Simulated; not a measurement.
Isomers of C₃H₅AlO, relaxed with PBE0-D4/def2-TZVP; electronic energies, one conformer each and not always the lowest. Functionals use def2-TZVPP; CBS adds triple-zeta CCSD(T) − MP2 to the MP2 limit of def2-TZVPP and def2-QZVPP.

Task: Order them by energy at frozen-core CCSD(T)/CBS, lowest first. (Best estimate.)
A. `C=[C]1[O][Al]1[CH3]`
B. `C=[C]1O[CH2][AlH]1`
C. `C#C[O][AlH][CH3]`
D. `C[C]1=[C](O)[AlH]1`
E. `O=C/C=[CH]/[AlH2]`
F. `C1=[CH][AlH][CH2]O1`
G. `O=[C]1C[CH2][AlH]1`

Result: C (0.0 kJ/mol), A (6.5 kJ/mol), F (38.5 kJ/mol), G (64.9 kJ/mol), E (70.6 kJ/mol), D (118.1 kJ/mol), B (132.0 kJ/mol).

Task: How do HF/CBS(def2), B2PLYP, B3LYP, PBE0-D4 place them (kJ/mol, against `C#C[O][AlH][CH3]`)? (Estimate.)

Result: Computed: 
```json
{"isomer": "`C=[C]1O[CH2][AlH]1`", "HF/CBS(def2)": "163.4", "B2PLYP": "138.3", "B3LYP": "133.6", "PBE0-D4": "110.7"}
{"isomer": "`O=[C]1C[CH2][AlH]1`", "HF/CBS(def2)": "93.7", "B2PLYP": "71.0", "B3LYP": "69.6", "PBE0-D4": "38.9"}
{"isomer": "`C=[C]1[O][Al]1[CH3]`", "HF/CBS(def2)": "52.2", "B2PLYP": "10.4", "B3LYP": "9.4", "PBE0-D4": "-6.9"}
{"isomer": "`C[C]1=[C](O)[AlH]1`", "HF/CBS(def2)": "151.3", "B2PLYP": "127.4", "B3LYP": "127.9", "PBE0-D4": "93.9"}
{"isomer": "`O=C/C=[CH]/[AlH2]`", "HF/CBS(def2)": "63.0", "B2PLYP": "71.6", "B3LYP": "67.8", "PBE0-D4": "63.1"}
{"isomer": "`C1=[CH][AlH][CH2]O1`", "HF/CBS(def2)": "62.5", "B2PLYP": "44.9", "B3LYP": "43.9", "PBE0-D4": "13.5"}
```

B3LYP here is the variant with VWN-RPA as its local correlation; programs differ in this.

Wall-clock times of runs on species here (10 atoms): PBE0-D4/def2-TZVPP single point (7 runs), 2.9 to 4.9 s each; MP2/def2-QZVPP single point (7 runs), 23 to 47 s each; PBE0-D4/def2-TZVP vibrational analysis (7 runs), 2.4 to 4.2 min each; CCSD(T)/def2-TZVPP single point (7 runs), 2.6 to 11 min each. They ran on 2 threads of various AMD EPYC, Arm Neoverse and Intel Xeon processors. The hosts were shared, so the times are rough. The program was a development build.
